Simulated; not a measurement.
antimony atom (Sb), quartet (core potentials on Sb); B3LYP/def2-SVP run with an electronic-structure code.

Starting point, a job that works:

The program was given this input:
Input:
```yaml
crystal:
  periodic: [false, false, false]
  atoms:
    - {symbol: Sb, position_ang: [0.00000000, 0.00000000, 0.00000000]}
basis:
  gaussian:
    orbitals: def2-SVP
hamiltonian:
  xc: b3lyp
magnetization: {spin_polarized: true, initial_magnetization: 3}
```

It converges to -240.28815 Eh.

Edit:
```diff
 crystal:
-  periodic: [false, false, false]
+  periodic: [true, true, true]
   atoms:
```

**Question.** What does the program do after this edit?

**Answer.** periodic was left true beside a Gaussian basis. The program stops before any SCF cycle: `Error: YAML parse error: error: line 2 column 3: crystal: missing field 'lattice' (a structure is typed as 'lattice' and 'atoms', a molecule's as 'atoms' in Å alone, or read from a run's directory, 'checkpoint')`.

Edit:
```diff
 crystal:
-  periodic: [false, false, false]
   atoms:
```

**Question.** Predict the outcome of the edited job.

**Answer.** periodic was left out. The program stops before any SCF cycle: `Error: YAML parse error: error: line 2 column 3: crystal: missing field 'lattice' (a structure is typed as 'lattice' and 'atoms', a molecule's as 'atoms' in Å alone, or read from a run's directory, 'checkpoint')`.

Edit:
```diff
 magnetization: {spin_polarized: true, initial_magnetization: 3}
+total_charge: 0.5
```

**Question.** Predict the outcome of the edited job.

**Answer.** The charge isn't a whole number. The program stops before any SCF cycle: `Error: invalid value for 'total_charge': a molecule in open space takes a whole number`.

Edit:
```diff
   xc: b3lyp
-magnetization: {spin_polarized: true, initial_magnetization: 3}
+magnetization: {spin_polarized: true, initial_magnetization: 5}
```

**Question.** What happens when this is run?

**Answer.** 5 unpaired electrons were typed, another state of the same parity. The run ends without an error, but with the wrong result: -239.72425 Eh against -240.28815 Eh for the correct input (353.8 kcal/mol). Signs: <S^2> 8.75 in place of 3.75.
